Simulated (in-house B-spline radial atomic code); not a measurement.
## Ac4+: [Xe] 4f13 5d10 5g1 6s2 6p5 (an excited or competing configuration)

All numbers are computed (Dirac-Hartree-Fock, average of configuration; Fermi nucleus of rms radius 5.66974 fm) with a radial B-spline atomic code at the basis-set limit, not measured.

Z_r = [3n² - l(l+1)]/(2<r>); Z_e = n√(-2ε); the last column is Slater's effective charge. Values are occupation-weighted means over j. An effective charge above Z reflects the relativistic contraction of the inner shells.

```json
{"shell": "1s", "electrons": "2", "ε (eV)": "-107590", "<r> (bohr)": "0.01433", "Z_r": "104.66", "Z_e": "88.92", "Slater": "88.70"}
{"shell": "2s", "electrons": "2", "ε (eV)": "-20083", "<r> (bohr)": "0.05943", "Z_r": "100.95", "Z_e": "76.84", "Slater": "84.85"}
{"shell": "2p", "electrons": "6", "ε (eV)": "-17149", "<r> (bohr)": "0.05492", "Z_r": "91.04", "Z_e": "71.00", "Slater": "84.85"}
{"shell": "3s", "electrons": "2", "ε (eV)": "-5145.8", "<r> (bohr)": "0.1544", "Z_r": "87.42", "Z_e": "58.34", "Slater": "77.75"}
{"shell": "3p", "electrons": "6", "ε (eV)": "-4298.9", "<r> (bohr)": "0.1572", "Z_r": "79.50", "Z_e": "53.33", "Slater": "77.75"}
{"shell": "3d", "electrons": "10", "ε (eV)": "-3405.7", "<r> (bohr)": "0.1443", "Z_r": "72.77", "Z_e": "47.46", "Slater": "67.85"}
{"shell": "4s", "electrons": "2", "ε (eV)": "-1374.1", "<r> (bohr)": "0.3364", "Z_r": "71.34", "Z_e": "40.20", "Slater": "61.25"}
{"shell": "4p", "electrons": "6", "ε (eV)": "-1087.6", "<r> (bohr)": "0.3582", "Z_r": "64.22", "Z_e": "35.76", "Slater": "61.25"}
{"shell": "4d", "electrons": "10", "ε (eV)": "-749.57", "<r> (bohr)": "0.3741", "Z_r": "56.13", "Z_e": "29.69", "Slater": "49.85"}
{"shell": "4f", "electrons": "13", "ε (eV)": "-402.62", "<r> (bohr)": "0.3738", "Z_r": "48.15", "Z_e": "21.76", "Slater": "38.80"}
{"shell": "5s", "electrons": "2", "ε (eV)": "-350.19", "<r> (bohr)": "0.7105", "Z_r": "52.78", "Z_e": "25.37", "Slater": "32.20"}
{"shell": "5p", "electrons": "6", "ε (eV)": "-258.17", "<r> (bohr)": "0.7908", "Z_r": "46.16", "Z_e": "21.78", "Slater": "32.20"}
{"shell": "5d", "electrons": "10", "ε (eV)": "-144.38", "<r> (bohr)": "0.9326", "Z_r": "36.99", "Z_e": "16.29", "Slater": "18.85"}
{"shell": "6s", "electrons": "2", "ε (eV)": "-93.33", "<r> (bohr)": "1.536", "Z_r": "35.16", "Z_e": "15.71", "Slater": "11.75"}
{"shell": "6p", "electrons": "5", "ε (eV)": "-67.215", "<r> (bohr)": "1.78", "Z_r": "29.78", "Z_e": "13.34", "Slater": "11.75"}
{"shell": "5g", "electrons": "1", "ε (eV)": "-13.775", "<r> (bohr)": "5.324", "Z_r": "5.17", "Z_e": "5.03", "Slater": "-"}
```

The least bound orbital is 5g7/2 at -13.77 eV, and it is also the most diffuse (<r> = 5.327 bohr). The part-filled 4f shell lies below the filled 6s shell in orbital energy.

Spin-orbit splittings of the orbital energies (j = l + 1/2 above j = l - 1/2 when positive): 2p 3253 eV, 3p 751.2 eV, 3d 153.6 eV, 4p 196.5 eV, 4d 36.84 eV, 4f 9.229 eV, 5p 45.35 eV, 5d 6.93 eV, 6p 9.048 eV, 5g -0.006429 eV.

For the 1s electron the small component carries 11.8 % of the norm, the zero-frequency Breit interaction raises the level by 455.2 eV, self-energy by 306.4 eV, and vacuum polarisation lowers it by 72.86 eV.

Cost: the run behind this needed 1.5 s of wall time on one thread (processor not recorded).
